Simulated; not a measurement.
Polarisability of neutral uranium, [Rn] 5f3 6d1 7s2, at imaginary frequency. All-electron calculation, scalar-relativistic Kohn-Sham, LDA (Slater exchange, Perdew-Wang correlation), spin-polarised, spherical densities, finite nucleus; open shells are filled with parallel spins first (spin-orbit coupling, left out, can overturn this in heavy ions); Fermi nuclear charge, rms radius 5.8571 fm. Program: a radial shooting solver on a logarithmic mesh with Libxc functionals. Response by self-consistent Sternheimer equations with the Hartree and adiabatic LDA kernel, the relativistic mass of each level held fixed and spin-orbit coupling left out.

| w (hartree) | alpha1(iw) (bohr^3) |
|---|---|
| 0.00266 | 145.7 |
| 0.0143 | 143.7 |
| 0.0360 | 134.5 |
| 0.0697 | 114.1 |
| 0.118 | 85.57 |
| 0.186 | 57.72 |
| 0.280 | 36.84 |
| 0.413 | 23.26 |
| 0.605 | 14.78 |
| 0.892 | 9.289 |
| 1.35 | 5.558 |
| 2.12 | 3.030 |
| 3.59 | 1.430 |
| 6.94 | 0.5215 |
| 17.5 | 0.1157 |

Static values: alpha1 = 145.8 bohr^3 (21.60 angstrom^3; uncoupled 294.5). Recommended static value: 129 bohr^3 (Schwerdtfeger and Nagle, 2023 table).

Run time: the calculation behind this took 2.2 s on one thread (processor not recorded).
